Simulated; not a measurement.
Ne III, 8 electrons, occupied as [He] 2s2 2p4.

Method: non-relativistic Kohn-Sham, r2SCAN, spin-unpolarised, spherical densities, point nucleus; meta-GGA in the generalised Kohn-Sham scheme; computed with a radial shooting solver on a logarithmic mesh with Libxc functionals.

Energy parts (eV):
| part | energy |
|---|---|
| total | -3441.337 |
| kinetic | 3434.858 |
| electron-nucleus | -7964.909 |
| Hartree | 1391.662 |
| exchange-correlation | -302.948 |

Orbitals (lengths in bohr, moments of r in powers of bohr):
orbital  occ.  eigenvalue (eV)     <r^4>
1s          2        -887.8076  0.002959
2s          2         -80.1153     1.244
2p          4         -55.4782     1.518

The highest occupied level is 2p at -55.478 eV. For comparison, the ionisation energy in NIST's Atomic Spectra Database is 63.423 eV (measured). In exact Kohn-Sham theory the highest level is minus the ionisation energy, but local and semilocal functionals leave it too shallow, through self-interaction and a potential that decays too fast; potentials with the right tail come closer. Virial ratio -V/T = 2.00189. The density falls to 0.001 e/bohr^3 at r = 2.36 bohr. The electron density at the nucleus is 626.3 e/bohr^3.

Beside tabulated values, note that spin-unpolarised runs miss the spin-polarisation part of the exchange energy of open shells.

Cost: the run behind this took 0.06 s (wall time) on one thread (processor not recorded).
